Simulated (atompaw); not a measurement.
Building the PAW (atompaw) potential for dysprosium (PBEsol, scalar-relativistic).

Dy (Z = 66), PAW, made with atompaw 4.2.0.5 (PBEsol, scalar-relativistic). Core [Kr] 4d10, reference 4f10 5s2 5p6 5d0 6s1 6p0 (charge +1). Waves: 5s (bound): rc 1.40 bohr; 6s (bound): rc 0.60 bohr; 5p (bound): rc 1.65 bohr; 6p (bound, empty): rc 2.10 bohr; 5d (bound, empty): rc 2.70 bohr; 5d channel at 0.3 Ry: rc 2.70 bohr; 4f (bound): rc 1.35 bohr; 4f channel at 1.8 Ry: rc 1.35 bohr. Local part: vpsmatchnc scheme with l = 4 at 0 Ry, radius 2.45 bohr. Core correction: smooth core density matched at 1.50 bohr. Augmentation charge: sinc compensation charge, radius 2.45 bohr; PAW radius 2.70 bohr; waves and projectors: custom polynom vanderbiltortho.

All-electron outer shells of the reference configuration (PBEsol, scalar-relativistic, ld1.x):

| shell | level (eV) | outermost node (bohr) | outermost maximum (bohr) |
| --- | --- | --- | --- |
| 4p | -297.70 | 0.28 | 0.51 |
| 4d | -159.32 | 0.26 | 0.53 |
| 5s | -55.47 | 0.63 | 1.16 |
| 5p | -31.87 | 0.67 | 1.33 |
| 4f | -9.59 | – | 0.54 |
| 6s | -8.83 | 1.56 | 3.23 |
| 5d | -6.88 | 0.76 | 2.01 |
| 6p | -5.39 | 1.89 | 4.20 |

(1) Does the generator finish with these settings?

## Answers

(1) No. atompaw 4.2.0.5 stopped with "atompaw: The overlap operator has at least one negative eigenvalue!": the overlap operator built from these waves and projectors is not positive definite.

Timing: the atompaw run behind this lasted 56 s of wall time on one thread (processor not recorded).
